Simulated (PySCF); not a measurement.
Species: trisilylarsane, AsH9Si3.
SMILES: `[SiH3][As]([SiH3])[SiH3]`

The closed-shell ground state was solved at several levels (PySCF, density fitting, gas phase). Geometry: GFN2-xTB; no solvent, vibrations or thermal averaging. Relativistic effects, spin–orbit coupling among them, are left out although an element past zinc is present.

```json
{"level": "PBE0/pcSseg-1", "basis functions": "158", "total energy (Eh)": "-3108.8634", "HOMO (eV)": "-7.37", "LUMO (eV)": "-0.27", "gap (eV)": "7.10", "dipole (D)": "0.39"}
{"level": "PBE0/def2-SVPD", "basis functions": "182", "total energy (Eh)": "-3108.5862", "HOMO (eV)": "-7.28", "LUMO (eV)": "-0.32", "gap (eV)": "6.96", "dipole (D)": "0.23"}
```

Question: Estimate the row for CAM-B3LYP/def2-SVPD, a basis of 182 functions; the other rows only guide the guess.

Answer: Total energy -3109.3523 Eh, HOMO -8.45 eV, LUMO 0.62 eV, gap 9.07 eV, dipole 0.25 D.

Question: Over all these levels, which gives the widest orbital gap and which the narrowest?

Answer: CAM-B3LYP/def2-SVPD (range-separated hybrid) has the widest, 9.07 eV, and PBE0/def2-SVPD (global hybrid, 25 % exact exchange) the narrowest, 6.96 eV. The two share the basis. From the narrowest to the widest the HOMO moves by -1.17 eV and the LUMO by +0.94 eV.

Question: How far do the dipole and the HOMO energy spread over the levels?

Answer: The dipole runs from 0.23 to 0.39 D (mean 0.29 D) and the HOMO from -8.45 to -7.28 eV.

Wall times with 13 atoms in the input: PBE0/pcSseg-1 NMR shielding, 21 s on one thread of Arm Neoverse V2; TDDFT PBE0/def2-SVPD, 23 s on one thread of Arm Neoverse V2; TDDFT CAM-B3LYP/def2-SVPD, 25 s on one thread (processor not recorded). This isn't a like-for-like benchmark. Some hosts were shared with other jobs, which can slow a run.
